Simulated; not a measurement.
Reactions of `C[Si](C)(C)[Se][Si](Cl)(Cl)Cl`.

Calculated with an electronic-structure code (gas phase, PBE0-D4/def2-TZVP geometries, no zero-point term in ΔE). CCSD(T)/CBS adds triple-zeta CCSD(T) − MP2 to the extrapolated MP2 energy (def2 sets, frozen cores). This one scheme is used for every species, atoms too. DFT in def2-TZVPP. Open shells (•) are unrestricted, without spin–orbit coupling. Spin–orbit coupling would lower the free atoms: a little for C, Cl, Si; clearly for Se. Bonds to Li, Se are less sure, by a few kJ/mol each and by 10 to 20 or more in all where they break to atoms, as the def2 sets lack core-valence functions. Scalar relativity is left out up to krypton. One conformer a species, not always the lowest.

```json
{"reaction": "`C[Si](C)(C)[Se][Si](Cl)(Cl)Cl` + H–F → `C[Si](C)(C)F` + `Cl[Si](Cl)(Cl)[SeH]`", "MP2/CBS(def2) (kJ/mol)": "-44", "ωB97X-V (kJ/mol)": "-70", "CCSD(T)/CBS(def2) (kJ/mol)": "-58"}
{"reaction": "`C[Si](C)(C)[Se][Si](Cl)(Cl)Cl` → 3 C• + 3 Cl• + 9 H• + Se• + 2 Si•", "MP2/CBS(def2) (kJ/mol)": "6760", "ωB97X-V (kJ/mol)": "6645", "CCSD(T)/CBS(def2) (kJ/mol)": "6631"}
{"reaction": "`C[Si](C)(C)[Se][Si](Cl)(Cl)Cl` + `CC(C)C` → `CC(C)(C)[Se][Si](C)(C)C` + trichlorosilane", "MP2/CBS(def2) (kJ/mol)": "117", "ωB97X-V (kJ/mol)": "117", "CCSD(T)/CBS(def2) (kJ/mol)": "113"}
{"reaction": "`C[Si](C)(C)[Se][Si](Cl)(Cl)Cl` + H₂O → trimethylsilanol + `Cl[Si](Cl)(Cl)[SeH]`", "MP2/CBS(def2) (kJ/mol)": "5", "ωB97X-V (kJ/mol)": "-16", "CCSD(T)/CBS(def2) (kJ/mol)": "-6"}
{"reaction": "`C[Si](C)(C)[Se][Si](Cl)(Cl)Cl` + H₂ → `Cl[Si](Cl)(Cl)[SeH]` + trimethylsilane", "MP2/CBS(def2) (kJ/mol)": "91", "ωB97X-V (kJ/mol)": "66", "CCSD(T)/CBS(def2) (kJ/mol)": "75"}
{"reaction": "`C[Si](C)(C)[Se][Si](Cl)(Cl)Cl` + NH₃ → `C[Si](C)(C)N` + `Cl[Si](Cl)(Cl)[SeH]`", "MP2/CBS(def2) (kJ/mol)": "51", "ωB97X-V (kJ/mol)": "35", "CCSD(T)/CBS(def2) (kJ/mol)": "41"}
{"reaction": "`C[Si](C)(C)[Se][Si](Cl)(Cl)Cl` + tert-butanol → `O[Si](Cl)(Cl)Cl` + `CC(C)(C)[Se][Si](C)(C)C`", "MP2/CBS(def2) (kJ/mol)": "-57", "ωB97X-V (kJ/mol)": "-44", "CCSD(T)/CBS(def2) (kJ/mol)": "-53"}
{"reaction": "`C[Si](C)(C)[Se][Si](Cl)(Cl)Cl` + `OBF` → `C[Si](C)(C)OBF` + `Cl[Si](Cl)(Cl)[SeH]`", "MP2/CBS(def2) (kJ/mol)": "-5", "ωB97X-V (kJ/mol)": "-22", "CCSD(T)/CBS(def2) (kJ/mol)": "-17"}
{"reaction": "`C[Si](C)(C)[Se][Si](Cl)(Cl)Cl` + HCl → chlorotrimethylsilane + `Cl[Si](Cl)(Cl)[SeH]`", "MP2/CBS(def2) (kJ/mol)": "-18", "ωB97X-V (kJ/mol)": "-30", "CCSD(T)/CBS(def2) (kJ/mol)": "-23"}
{"reaction": "`C[Si](C)(C)[Se][Si](Cl)(Cl)Cl` + `[Li][OH]` → `[Li][O][Si](C)(C)C` + `Cl[Si](Cl)(Cl)[SeH]`", "MP2/CBS(def2) (kJ/mol)": "-32", "ωB97X-V (kJ/mol)": "-48", "CCSD(T)/CBS(def2) (kJ/mol)": "-45"}
```

Largest T1 diagnostic: 0.013, for `OBF`.

Wall times of runs on species here (2 to 27 atoms): PBE0-D4/def2-TZVPP single point (21 runs), 0.05 to 16 s each on 2 to 8 threads, plus one NVIDIA H100 GPU for 4 of the runs; wB97X-V/def2-TZVPP single point (21 runs), 0.15 to 19 s each on 2 to 8 threads, plus one NVIDIA H100 GPU for 4 of the runs; PBE0-D4/def2-TZVP relaxation (21 runs), 0.15 to 87 s each on 2 to 8 threads, plus one NVIDIA H100 GPU for 5 of the runs; CCSD(T)/def2-TZVPP single point (21 runs), 0.1 s to 17 min each on 2 to 8 threads, plus one NVIDIA H100 GPU for 5 of the runs; PBE0-D4/def2-TZVP vibrational analysis (17 runs), 0.15 s to 4.7 min each on 2 to 8 threads, plus one NVIDIA H100 GPU for 2 of the runs. They ran on various AMD EPYC, Arm Neoverse and Intel Xeon processors (where recorded). Some hosts and some GPUs were shared with other jobs. The program was a development build.
